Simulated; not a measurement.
Kinetic energies: the exact non-interacting value of the Kohn-Sham orbitals and orbital-free approximations, as 100 (|E| - |E exact|)/|E exact|, negative where the magnitude is too small. Species: Ta5+ [Xe] 4f14; Th4+ [Rn]; Ca [Ar] 4s2; Tc7+ [Kr]. All-electron calculation, non-relativistic Kohn-Sham, exchange-only B88, spin-polarised, spherical densities, point nucleus. Program: a radial shooting solver on a logarithmic mesh with Libxc functionals. Every spin shell is full or empty, so the densities are truly spherical. Functionals are evaluated on that one density, not self-consistently.

exact (hartree): Ta5+ 14795.8; Th4+ 24357.4; Ca 676.753; Tc7+ 4193.42
Thomas-Fermi: Ta5+ -4.81; Th4+ -4.43; Ca -6.95; Tc7+ -5.55
TF + vW: Ta5+ +31.76; Th4+ +29.60; Ca +49.70; Tc7+ +38.32
TF + vW/9: Ta5+ -0.74; Th4+ -0.65; Ca -0.66; Tc7+ -0.68
TF + vW/5: Ta5+ +2.51; Th4+ +2.38; Ca +4.38; Tc7+ +3.22
APBEK: Ta5+ 0.00; Th4+ +0.06; Ca +0.20; Tc7+ +0.14
revAPBEK: Ta5+ +0.14; Th4+ +0.19; Ca +0.51; Tc7+ +0.34
Perdew 92: Ta5+ -0.74; Th4+ -0.64; Ca -0.64; Tc7+ -0.67
Thakkar: Ta5+ -0.80; Th4+ -0.80; Ca -0.21; Tc7+ -0.50
Pearson: Ta5+ -0.91; Th4+ -0.79; Ca -1.41; Tc7+ -0.97
LKT: Ta5+ +16.46; Th4+ +15.24; Ca +27.90; Tc7+ +20.46
PG1: Ta5+ +12.83; Th4+ +11.86; Ca +22.40; Tc7+ +16.13
DePristo-Kress: Ta5+ -0.24; Th4+ -0.19; Ca +0.01; Tc7+ -0.06

Timing: 4 timed runs behind this took 0.22 to 0.4 s of wall time each, on one thread (processor not recorded).
